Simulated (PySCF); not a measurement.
C3H7B, SMILES C=CBC. Heavy atoms are numbered as in [BH:1]([CH3:3])[CH:7]=[CH2:8]. Hydrogens are named by the atom that carries them.

Geometry: B3LYP-D3(BJ)/def2-SVP. This is a generated structure with no PubChem entry under its InChIKey; it may be hypothetical. Other conformers were not sampled.

These are HF/def2-TZVP (PySCF) values and carry that method's errors.

ESP charges are fitted to the potential on shells at 1.4 to 2.0 van der Waals radii. Atomic charges (e), one atom of each kind:

```csv
atom,ESP fit,IAO,Mulliken,meta-Löwdin
B1 (BH),0.64,0.26,0.22,0.19
H on B1,-0.21,…,-0.02,-0.03
C3 (CH3),-0.65,-0.53,-0.41,-0.41
H on C3,0.15,…,0.09,0.09
C7 (CH),-0.43,…,-0.33,-0.22
C8 (CH2),-0.28,-0.19,-0.17,-0.14
H on C7,0.16,0.13,0.12,0.10
H on C8,0.18,…,0.13,0.11
```

Some entries are withheld; supply them. (The exact figures need the calculation; the answer reports its results.)


- H on B1, IAO: -0.04
- H on C3, IAO: 0.11
- C7 (CH), IAO: -0.29
- H on C8, IAO: 0.14

Computed Mayer and Wiberg (Löwdin basis) orders of the bonds:
```
bond   Mayer  Wiberg
-----  -----  ------
B1–C3   1.02    1.34
B1–C7   1.05    1.26
C7–C8   1.87    2.08
```
